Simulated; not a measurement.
Values are calculated unless marked as measured or tabulated.
Question: Coulomb parameter of the 3d shell of the nickel ion Ni2+ in the model configuration [Ar] 3d7 4p1, as a second difference U = [E(n + 1) + E(n - 1) - 2 E(n)] / (1)^2 with all orbitals relaxed. "Bare": the charge of the atom changes with n. "Screened": the 4p shell takes up the change at fixed total charge, which measures U(3d,3d) + U(4p,4p) - 2 U(3d,4p). Level of theory: Dirac Kohn-Sham, BLYP, spin-unpolarised, spherical densities, finite nucleus; open shells are shared between the two j in proportion to 2j + 1; Fermi nuclear charge, rms radius 3.7757 fm (a radial shooting solver on a logarithmic mesh with Libxc functionals). Estimate both.

Answer: U(bare) = 18.397 eV, U(screened by 4p) = 6.111 eV.

Timing: 5 timed runs behind this took 0.1 to 0.12 s of wall time each (median 0.11 s), on one thread (processor not recorded).
